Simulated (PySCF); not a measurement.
Question: Write Cartesian coordinates for `CCC(OC)=C(F)F` as optimised with GFN2-xTB.

Answer: 
```
atom  x, y, z in Å
C1    -2.0408   -0.7698    0.2344
C2    -1.0853   -0.1112   -0.7609
C3     0.1907    0.3093   -0.0781
O4     1.0080   -0.7440    0.1694
C5     2.2008   -0.5390    0.8976
C6     0.4037    1.5827    0.2379
F7    -0.4769    2.5533   -0.0511
F8     1.4671    2.1295    0.8496
H9    -2.9311   -1.1193   -0.2811
H10   -1.5582   -1.6185    0.7117
H11   -2.3404   -0.0600    1.0013
H12   -1.5606    0.7537   -1.2218
H13   -0.8209   -0.8299   -1.5377
H14    2.6464   -1.5262    1.0060
H15    2.8915    0.1168    0.3616
H16    1.9985   -0.1183    1.8859
```

Orientation and origin are arbitrary. Atoms count from 1 in this order. The C–O distances run from 1.356 Å (C3–O4, drawn single) to 1.412 Å (O4–C5, drawn single), a spread of 0.056 Å. The C–C distances run from 1.329 Å (C3=C6, drawn double) to 1.529 Å (C1–C2, drawn single), a spread of 0.200 Å. Of the pairs four or more bonds apart, C5···F8 is among the closest relative to their van der Waals radii: 2.77 Å, 87 % of the sum of Bondi's values.

Bonds between heavy atoms (Å): C1–C2 1.529, C2–C3 1.507, C3–O4 1.356, O4–C5 1.412, C3=C6 1.329, C6–F7 1.342, C6–F8 1.343.

Structure optimised with GFN2-xTB, isolated species.

Point group: C1 (no symmetry element, even within 0.4 Å). Stationary, but not proved a minimum. One conformer, not necessarily the lowest (C1–C2–C3–O4 76°, C2–C3–O4–C5 -175°).

All values are computed, not measured.

Cost: the B3LYP/pcJ-1 indirect spin-spin coupling run behind this (16 atoms in its input) took 2.2 min (wall time) on one thread (processor not recorded).
